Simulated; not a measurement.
Consider the substitution at a C–Zn bond: `[F][Zn][CH2]S` + `CCN` → `CCNCS` + `[F][ZnH]`.

Isolated molecules relaxed with PBE0-D4/def2-TZVP; ΔE leaves out vibrations. CCSD(T)/CBS is the MP2 limit (def2-TZVPP, def2-QZVPP) plus CCSD(T) − MP2 in def2-TZVPP, frozen cores. Functionals use def2-TZVPP. B3LYP here is the variant with VWN-RPA as its local correlation; programs differ in this. Scalar relativity is left out up to krypton. One conformer a species, not always the lowest.

Q: Is it downhill or uphill in electronic energy at CCSD(T)/CBS, and by how much? (Estimate.)

A: The calculation gave: Uphill: ΔE = +9.4 kcal/mol.

Q: What do these levels give: PBE0-D4, B3LYP-D4, ωB97X-V, ωB97M-V, B2PLYP, r2SCAN, B3LYP, MP2/def2-TZVPP, HF/def2-QZVPP, HF/CBS(def2), MP2/CBS(def2), CCSD/CBS(def2)? (An estimate is asked.)

A: Computed: PBE0-D4 8.0, B3LYP-D4 7.8, ωB97X-V 7.1, ωB97M-V 7.6, B2PLYP 9.0, r2SCAN 8.8, B3LYP 9.3, MP2/def2-TZVPP 9.1, HF/def2-QZVPP 7.1, HF/CBS(def2) 7.1, MP2/CBS(def2) 10.5, CCSD/CBS(def2) 9.4 kcal/mol.

Largest T1 diagnostic among the species: 0.018.

In def2-TZVPP, CCSD(T) changes the Hartree–Fock value by +1.2 kcal/mol (the triples alone add −0.0 kcal/mol) and MP2 changes it by +2.3 kcal/mol. The D4 term adds −1.5 kcal/mol with B3LYP and −0.9 kcal/mol with PBE0; it sums over pairs of atoms, weighted by their polarisabilities, and B3LYP, whose exchange is more repulsive, gets the larger term.

Wall-clock times of runs on species here (3 to 14 atoms): PBE0-D4/def2-TZVPP single point (4 runs), 0.81 to 4 s each; wB97X-V/def2-TZVPP single point (4 runs), 2 to 11 s each; PBE0-D4/def2-TZVP relaxation (4 runs), 4.9 to 35 s each; CCSD(T)/def2-TZVPP single point (2 runs), 19 s to 5.8 min each. They ran on 2 to 4 threads of AMD EPYC 7R13 or Arm Neoverse V1 (where recorded). Some hosts were shared with other jobs. The program was a development build.
